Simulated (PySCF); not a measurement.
ZnMe2(dth), C6H16S2Zn (singlet state).
Bonds: Zn1–C2, Zn1–C6, Zn1–S10, Zn1–S14, S10–C11, S10–C12, C12–C13, C13–S14, S14–C15. Hydrogens: H3, H4, H5 on C2; H7, H8, H9 on C6; H16, H17, H18 on C11; H19, H20 on C12; H21, H22 on C13; H23, H24, H25 on C15.

A GFN2-xTB structure with every atom displaced at random (by about 0.03 Å) was refined with PBE0-D3(BJ)/def2-SVP geometry optimisation, gas phase in PySCF. Values at the start:

```json
{"coordinate": "Zn1–C2", "start": "2.073 Å"}
{"coordinate": "Zn1–S10", "start": "3.018 Å"}
{"coordinate": "C2–H3", "start": "1.130 Å"}
{"coordinate": "S10–C11", "start": "1.810 Å"}
{"coordinate": "S10–C12", "start": "1.804 Å"}
{"coordinate": "C11–H16", "start": "1.087 Å"}
{"coordinate": "C12–C13", "start": "1.487 Å"}
{"coordinate": "C12–H19", "start": "1.101 Å"}
{"coordinate": "Zn1–S10–C11", "start": "103.3°"}
{"coordinate": "Zn1–S10–C12", "start": "103.9°"}
{"coordinate": "C2–Zn1–C6", "start": "164.0°"}
{"coordinate": "C2–Zn1–S10", "start": "93.5°"}
{"coordinate": "C6–Zn1–S10", "start": "95.9°"}
{"coordinate": "S10–Zn1–S14", "start": "72.5°"}
{"coordinate": "S10–C12–C13", "start": "120.0°"}
{"coordinate": "C11–S10–C12", "start": "99.5°"}
{"coordinate": "Zn1–S10–C12–C13", "start": "-44°"}
{"coordinate": "C2–Zn1–S14–C13", "start": "105°"}
{"coordinate": "S10–C12–C13–S14", "start": "62°"}
{"coordinate": "C12–C13–S14–Zn1", "start": "-43°"}
```

How do these coordinates change at the PBE0-D3(BJ)/def2-SVP level?

| coordinate | PBE0-D3(BJ)/def2-SVP (Å or °) | change |
| --- | --- | --- |
| Zn1–S10 | 2.765 | -0.253 |
| Zn1–C2 | 1.981 | -0.092 |
| C12–C13 | 1.519 | +0.032 |
| C2–H3 | 1.105 | -0.025 |
| C11–H16 | 1.100 | +0.013 |
| S10–C11 | 1.802 | -0.008 |
| S10–C12 | 1.809 | +0.005 |
| C12–H19 | 1.103 | +0.002 |
| C2–Zn1–C6 | 156.5 | -7.5 |
| C2–Zn1–S10 | 99.9 | +6.4 |
| S10–Zn1–S14 | 78.6 | +6.1 |
| S10–C12–C13 | 116.0 | -4.0 |
| C6–Zn1–S10 | 98.4 | +2.5 |
| C11–S10–C12 | 101.2 | +1.7 |
| Zn1–S10–C12 | 102.9 | -1.0 |
| Zn1–S10–C11 | 102.5 | -0.8 |
| C2–Zn1–S14–C13 | 110 | +5 |
| Zn1–S10–C12–C13 | -41 | +3 |
| S10–C12–C13–S14 | 60 | -2 |
| C12–C13–S14–Zn1 | -41 | +2 |

The energy falls by 76.5 kJ/mol over 9 energy and gradient evaluations, the largest force component goes from 0.0617 to 2.9e-04 Eh/bohr, and the atoms move by 0.132 Å rms after alignment. The bond that changes most is Zn1–S10 (ends: zinc bonded to 2 C and 2 S; sulfur bonded to 2 C and Zn), which shortens by 0.253 Å. Bonds longer at the end by more than 0.005 Å: 11 of 25; shorter: 12. Rotational constants go from 845.3, 743.2, 544.9 to 869.2, 840.1, 595.2 MHz.

The run used 231 basis functions and 59 SCF cycles in all. On Intel Xeon at 2.60 GHz, 2 threads, no GPU, on a shared host, this took 3.0 min wall, 7.0 min CPU and 1.4 GiB of memory at its peak.

PBE0-D3(BJ)/def2-SVP frequencies: not computed here.
